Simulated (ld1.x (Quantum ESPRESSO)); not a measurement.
Scattering properties, PAW potential for N (Z = 7)

N, PAW, made with ld1.x (Quantum ESPRESSO) 7.5 (PBE, non-relativistic). Core [He], reference 2s2 2p3. Waves: 2s (bound): rcut 0.60, rcutus 0.85 bohr; 2s channel at -0.65 Ry: rcut 0.60, rcutus 0.85 bohr; 2p (bound): rcut 1.20, rcutus 1.55 bohr; 2p channel at -0.2 Ry: rcut 1.20, rcutus 1.55 bohr; 3d channel at 0.05 Ry: rcut 1.30, rcutus 1.50 bohr; 3d channel at 2 Ry: rcut 1.30, rcutus 1.50 bohr. Local part: all-electron potential smoothed inside 0.85 bohr (lloc = -1). Core correction: Bessel-smoothed model core, default radius (core density twice the valence density). Augmentation charge: BESSEL, radius 0.45 bohr.

The phase is arctan(r·u′/u) with u = r·R(r), unwrapped; energies in Ry, scanned from -3 to 5 Ry. A pole is an energy at which the radial function vanishes at the test radius. The pseudo phase is shifted by a multiple of π to meet the all-electron one at the reference energy, and phase errors are pseudo minus all-electron; the curves can meet again beyond the range given. Levels narrower than the energy grid can be missing from the lists of poles.

```
channel  radius (bohr)  reference energy (Ry)  poles, all-electron  poles, pseudo  unbroken range about the reference energy with phases within 0.05 rad  phase error 1 Ry above the reference energy (rad)
      s           1.71                  -1.36                 0.15           0.15                                                        the whole range                                             -0.000
      p           1.71                  -0.52                 0.83           0.83                                                              below 4.5                                             -0.000
      d           1.71                   0.05                 none           none                                                        the whole range                                             -0.000
```

The ghost test of this file was not conclusive. Its overlap operator is not positive definite in a basis up to 400 Ry (lowest eigenvalue d -21.15), so the file is unfit for use: the generalised eigenproblem breaks down once the basis is large enough, and its test numbers describe a broken file.

Phases in the d channel:

```csv
E (Ry),all-electron,pseudo
-3.00,1.292,1.292
-2.76,1.284,1.285
-2.52,1.276,1.278
-2.28,1.268,1.260
-2.04,1.258,1.258
-1.80,1.248,1.248
-1.56,1.237,1.237
-1.32,1.225,1.225
-1.08,1.211,1.211
-0.84,1.196,1.196
-0.60,1.179,1.179
-0.36,1.160,1.160
-0.12,1.138,1.138
0.12,1.113,1.113
0.36,1.084,1.084
0.60,1.050,1.050
0.84,1.010,1.010
1.08,0.961,0.961
1.32,0.902,0.902
1.56,0.829,0.829
1.80,0.736,0.736
2.04,0.618,0.618
2.28,0.466,0.466
2.52,0.274,0.274
2.76,0.044,0.044
3.00,-0.208,-0.208
3.24,-0.453,-0.454
3.48,-0.667,-0.668
3.72,-0.841,-0.842
3.96,-0.978,-0.979
4.20,-1.085,-1.085
4.44,-1.169,-1.170
4.68,-1.236,-1.237
4.92,-1.292,-1.293
```

Time and hardware: the run behind this took 0.66 s of wall time on one thread (processor not recorded).
